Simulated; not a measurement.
A nudged elastic band was laid between two geometries of CH4O + H6Si2 (14 atoms, charge 0, multiplicity 1).

The calculation used RKS PBE0-D4/cc-pVDZ.

```
movable images  : 7
climbing image  : yes
spring          : 5.0 eV/Å²
optimiser       : quadratic models (default)
start path      : through a guess of the saddle point
force threshold : 0.05 eV/Å
iteration limit : 60
end points      : relaxed
```

First end point:

```xyz
14
Properties=species:S:1:pos:R:3
Si -1.685 -0.459 0.531
Si 0.290 -0.972 1.694
H -1.560 -0.755 -0.931
H -2.124 0.950 0.767
H -2.743 -1.372 1.089
H 0.927 1.659 -0.079
O 0.284 1.464 -0.772
C 0.972 0.828 -1.826
H 0.116 -0.690 3.158
H 1.474 -0.178 1.218
H 0.628 -2.427 1.542
H 0.232 0.607 -2.608
H 1.436 -0.128 -1.516
H 1.755 1.472 -2.267
```

Last end point:

```xyz
14
Properties=species:S:1:pos:R:3
Si -1.532 0.005 -0.514
Si 1.153 -0.973 2.421
H -1.260 -1.411 -0.935
H -2.737 0.500 -1.264
H -1.764 0.082 0.959
H 1.345 -0.079 1.237
O -0.198 0.991 -0.817
C 0.318 1.140 -2.119
H 0.390 -0.246 3.485
H 2.485 -1.392 2.965
H 0.384 -2.192 2.008
H -0.427 1.573 -2.814
H 0.665 0.178 -2.541
H 1.179 1.824 -2.070
```

Question: Which bonds break or form, and what moves?

Answer: Bonds broken: Si1–Si2, H6–O7. Bonds formed: Si1–O7, Si2–H6. CH4O + H6Si2 becomes CH6OSi + H4Si.

Question: What energy profile does the band end with?

Answer: It converged. The highest image is number 4 of 0 to 8, 159.6 kJ/mol above the first end and 192.9 kJ/mol above the last; the last end lies 33.3 kJ/mol below the first. Neighbouring images differ by up to 1.4 eV, so the band resolves the path poorly. A vibrational analysis at the climbing image gives one clearly imaginary mode, 489i cm⁻¹: a first-order saddle point. The orbitals stay closed-shell, which can raise the energy where a bond breaks towards radicals; this wasn't checked here.

```
image  path coordinate (Å)  energy (kJ/mol)  Si1–Si2 (Å)  H6–O7 (Å)  Si1–O7 (Å)
    0                 0.00              0.0         2.35       0.97        3.04
    1                 1.40              1.2         2.35       0.96        3.07
    2                 2.80              4.1         2.35       0.96        3.00
    3                 4.20             65.4         2.40       0.97        2.46
    4                 5.59            159.6         2.85       1.07        1.88
    5                 6.41             22.7         3.21       1.77        1.72
    6                 7.23            -27.8         3.70       2.30        1.69
    7                 8.05            -33.2         4.06       2.68        1.69
    8                 8.87            -33.3         4.10       2.78        1.69
```

Question: What is the geometry of the highest image?

Answer: 
```xyz
14
Properties=species:S:1:pos:R:3
Si -1.325 -0.270 -0.080
Si 0.677 -0.901 1.843
H -1.069 -1.640 -0.615
H -2.185 0.421 -1.115
H -2.121 -0.202 1.183
H 0.650 0.451 0.283
O 0.051 0.965 -0.443
C 0.589 1.162 -1.765
H 0.473 -0.159 3.143
H 2.149 -1.260 1.812
H -0.032 -2.223 2.024
H -0.250 1.355 -2.444
H 1.140 0.267 -2.091
H 1.253 2.034 -1.736
```

Run time: 7.9 min on 2 threads of Intel(R) Xeon(R) Platinum 8559C (Emerald Rapids), with other jobs on the host, peak memory 0.29 GiB.
